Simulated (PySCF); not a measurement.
C₇H₆BFO₂.
Atom-mapped SMILES: `[CH3:1][c:2]1[cH:3][cH:4][cH:5][c:6]2[c:7]1[O:8][B:9]([F:10])[O:11]2` (hydrogens: H12, H13, H14 on C1; H15 on C3; H16 on C4; H17 on C5)

Cartesian coordinates in Å at the PBE0-D3(BJ)/def2-SVP level; atoms count from 1:
```
atom  x, y, z in Å
C1    -1.734   -1.910    0.194
C2    -1.075   -0.566    0.140
C3    -1.772    0.643    0.310
C4    -1.142    1.886    0.239
C5     0.233    2.001   -0.006
C6     0.921    0.814   -0.171
C7     0.283   -0.426   -0.101
O8     1.211   -1.417   -0.300
B9     2.397   -0.749   -0.489
F10    3.537   -1.352   -0.719
O11    2.255    0.617   -0.415
H12   -2.497   -1.945    0.984
H13   -2.237   -2.139   -0.760
H14   -0.999   -2.704    0.379
H15   -2.846    0.601    0.509
H16   -1.734    2.792    0.381
H17    0.739    2.965   -0.063
```

Computed with PySCF, PBE0-D3(BJ)/def2-SVP geometry optimisation, gas phase.

Masses are those of the commonest isotopes; rigid-rotor values at the optimised geometry. 

Problem. What are A, B and C (cm⁻¹)?

Solution. Ia = 241.77, Ib = 535.81, Ic = 774.40 u·Å²; 505379 MHz·u·Å²/I gives 2090, 943.2 and 652.6 MHz, that is A = 0.06973, B = 0.03146, C = 0.02177 cm⁻¹.

Problem. What kind of rotor is it?

Solution. An asymmetric top. Ray's parameter κ = (2B − A − C)/(A − C) = -0.596; −1 is the prolate and +1 the oblate limit.

Problem. What does the inertial defect say?

Solution. Not planar: Δ = Ic − Ia − Ib = -3.17 u·Å². For a rigid frame Δ = −2 Σ m c², so Σ m c² = 1.59 u·Å² lies off the ab plane, practically all of it from hydrogen. The atom farthest from that plane is 1.03 Å away.

Problem. Give the other two planar moments, Paa and Pbb, and the rms extents of the mass along the axes.

Solution. Paa = Σ m a² = (Ib + Ic − Ia)/2 = 534.22 and Pbb = Σ m b² = (Ia + Ic − Ib)/2 = 240.18 u·Å². With the mass M = 152.04 u, the rms extents √(P/M) along a, b and c are 1.87, 1.26, 0.10 Å.

Problem. List the rotational levels J(Ka,Kc) to J = 2 (K).

Solution. Above 0(0,0), as E/k:
J = 1: 1(0,1) 0.077, 1(1,1) 0.132, 1(1,0) 0.146
J = 2: 2(0,2) 0.227, 2(1,2) 0.271, 2(1,1) 0.313, 2(2,1) 0.478, 2(2,0) 0.480
Those of J = 1 are B + C, A + C and A + B.

Problem. Predict some low-J microwave lines.

Solution. The dipole components are |μa| = 2.19 D, |μb| = 0.14 D, |μc| = 0.04 D. The squared components, which scale the intensities, stand as 1.00 : 0.00 : 0.00 (a : b : c). Some lines, for components of 0.1 D or more:

| type | branch | J(Ka,Kc) | MHz | lower level (cm⁻¹) |
| --- | --- | --- | --- | --- |
| a | Q | 2(1,1) ← 2(1,2) | 872 | 0.188 |
| b | Q | 3(1,2) ← 3(0,3) | 2365 | 0.312 |
| b | R | 1(1,1) ← 0(0,0) | 2743 | 0.000 |
| b | Q | 5(2,3) ← 5(1,4) | 3340 | 0.900 |
| b | Q | 2(2,0) ← 2(1,1) | 3490 | 0.217 |
| b | R | 2(1,2) ← 1(0,1) | 4048 | 0.053 |
| b | Q | 4(3,1) ← 4(2,2) | 5992 | 0.725 |
| a | R | 5(2,3) ← 4(2,2) | 8589 | 0.725 |
| b | Q | 4(4,0) ← 4(3,1) | 8938 | 0.925 |
| b | Q | 5(4,2) ← 5(3,3) | 8961 | 1.194 |
| b | R | 5(2,4) ← 4(1,3) | 10405 | 0.619 |
| b | Q | 5(5,1) ← 5(4,2) | 11532 | 1.493 |

Whether it is a minimum is left open (no frequencies). No vibrational averaging or centrifugal distortion is included, and the geometry carries the error of its method. A rigid rotor knows nothing of internal rotation, which can split or shift real lines. Quadrupole hyperfine structure (11B) is left out.

Cost: about 2.7 min of CPU time on one thread; the machine was shared, so the figure is rough. These figures are those of the optimisation.
